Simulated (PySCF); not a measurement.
CH3FOZn, singlet, at a GFN2-xTB geometry (such geometries of metal compounds can be far from the true shape); PBE0/6-31G, IEF-PCM(dimethylsulfoxide) in PySCF.

PySCF was given this input:
```python
from pyscf import gto, scf, dft, solvent

mol = gto.Mole()
mol.atom = '''
    Zn   -0.478321    0.273589    0.069626
    F    -1.090672    0.381005    1.654661
    O     0.999043   -0.541931   -0.327150
    C     1.723892   -0.783496   -1.498569
    H     2.068143    0.138339   -1.975468
    H     2.598855   -1.357243   -1.174470
    H     1.162975   -1.381399   -2.222174
'''
mol.basis = '6-31g'
mol.charge = 0
mol.spin = 0
mol.verbose = 4
mol.build()

mf = dft.RKS(mol)
mf.xc = 'pbe0'
mf = mf.PCM()
mf.with_solvent.method = 'IEF-PCM'
mf.with_solvent.eps = 46.826
mf.kernel()
mf.analyze()
```

Output, abridged:

```
PySCF version 2.14.0

[INPUT] verbose = 4
[INPUT] num. atoms = 7
[INPUT] num. electrons = 56
[INPUT] charge = 0
[INPUT] spin (= nelec alpha-beta = 2S) = 0
[INPUT] symmetry False subgroup None
[INPUT] Mole.unit = angstrom
[INPUT] Symbol           X                Y                Z      unit          X                Y                Z       unit  Magmom
[...]
nuclear repulsion = 260.01602158287
number of shells = 32
number of NR pGTOs = 168
number of NR cGTOs = 60
basis = 6-31g
ecp = {}

******** <class 'pyscf.solvent._attach_solvent.PCMRKS'> ********
method = PCMRKS
initial guess = minao
damping factor = 0
level_shift factor = 0
DIIS = <class 'pyscf.scf.diis.CDIIS'>
diis_start_cycle = 1
diis_space = 8
diis_damp = 0
SCF conv_tol = 1e-09
SCF conv_tol_grad = None
SCF max_cycles = 50
direct_scf = True
direct_scf_tol = 1e-13
XC library pyscf.dft.libxc version 7.1.2
    S. Lehtola, C. Steigemann, M. J. T. Oliveira, and M. A. L. Marques,  SoftwareX 7, 1–5 (2018)
XC functionals = pbe0
    C. Adamo and V. Barone,  J. Chem. Phys. 110, 6158 (1999)
    M. Ernzerhof and G. E. Scuseria,  J. Chem. Phys. 110, 5029 (1999)
radial grids:
    Treutler-Ahlrichs [JCP 102, 346 (1995); DOI:10.1063/1.469408] (M4) radial grids

becke partition: Becke, JCP 88, 2547 (1988); DOI:10.1063/1.454033
pruning grids: <function nwchem_prune>
grids dens level: 3
symmetrized grids: False
atomic radii adjust function: <function treutler_atomic_radii_adjust>
small_rho_cutoff = 0
******** <class 'pyscf.solvent.pcm.PCM'> (In testing) ********

WARN: PCM is an experimental feature. It is still in testing.
Features and APIs may be changed in the future.

lebedev_order = 29 (302 grids per sphere)
eps = 46.826
frozen = False
Set gradient conv threshold to 3.16228e-05
Initial guess from minao.
tot grids = 92528
PCM E_diel = -0.00429636587465808
Solvent Energy = -0.00429636587465808
init E= -1993.37433902001
[...]
PCM E_diel = -0.0765080101325147
Solvent Energy = -0.0765080101325147
cycle= 1 E= -1993.40080300403  delta_E= -0.0265  |g|= 0.964  |ddm|= 2.36
[...]
PCM E_diel = -0.0116406966197792
Solvent Energy = -0.0116406966197792
cycle= 2 E= -1993.02589664073  delta_E= 0.375  |g|=  1.7  |ddm|= 1.83
[...]
PCM E_diel = -0.0526265137012684
Solvent Energy = -0.0526265137012684
cycle= 3 E= -1993.56597130377  delta_E= -0.54  |g|= 0.133  |ddm|= 1.24
[...]
PCM E_diel = -0.0518388641273603
Solvent Energy = -0.0518388641273603
cycle= 4 E= -1993.56817469867  delta_E= -0.0022  |g|= 0.0816  |ddm|= 0.141
[...]
PCM E_diel = -0.0516464883274373
Solvent Energy = -0.0516464883274373
cycle= 5 E= -1993.56931383955  delta_E= -0.00114  |g|= 0.0035  |ddm|= 0.0514
[...]
PCM E_diel = -0.0516784301576432
Solvent Energy = -0.0516784301576432
cycle= 6 E= -1993.56931568841  delta_E= -1.85e-06  |g|= 0.00236  |ddm|= 0.00472
[...]
PCM E_diel = -0.0517256546251209
Solvent Energy = -0.0517256546251209
cycle= 7 E= -1993.56931660733  delta_E= -9.19e-07  |g|= 0.000411  |ddm|= 0.00171
[...]
PCM E_diel = -0.0517310762482285
Solvent Energy = -0.0517310762482285
cycle= 8 E= -1993.569316635  delta_E= -2.77e-08  |g|= 0.000169  |ddm|= 0.000384
[...]
PCM E_diel = -0.0517344121351724
Solvent Energy = -0.0517344121351724
cycle= 9 E= -1993.56931664275  delta_E= -7.75e-09  |g|= 2.57e-05  |ddm|= 0.000243
[...]
PCM E_diel = -0.0517350567890595
Solvent Energy = -0.0517350567890595
cycle= 10 E= -1993.56931664291  delta_E= -1.63e-10  |g|= 1.96e-06  |ddm|= 3.87e-05
[...]
PCM E_diel = -0.0517350639100073
Solvent Energy = -0.0517350639100073
Extra cycle  E= -1993.56931664291  delta_E= 1.82e-12  |g|= 2.22e-06  |ddm|= 3.02e-06
converged SCF energy = -1993.56931664291
**** SCF Summaries ****
Total Energy =                       -1993.569316642907324
Nuclear Repulsion Energy =             260.016021582869996
One-electron Energy =                -3297.315409995932896
Two-electron Energy =                 1043.781806834065492
Two-electron Coulomb Energy =         1140.275764342705315
DFT Exchange-Correlation Energy =      -96.493957508639738
HOMO-LUMO gap [eV] =                     6.029849282058556
**** MO energy ****
[...]
 ** Mulliken pop on meta-lowdin orthogonal AOs  **
 ** Mulliken pop  **
 ** Mulliken atomic charges  **
charge of    0Zn =      1.43168
charge of    1F =     -0.74850
charge of    2O =     -0.85830
charge of    3C =     -0.12813
charge of    4H =      0.09853
charge of    5H =      0.10619
charge of    6H =      0.09854
Dipole moment(X, Y, Z, Debye): -1.62502,  1.84473, -5.40171
```
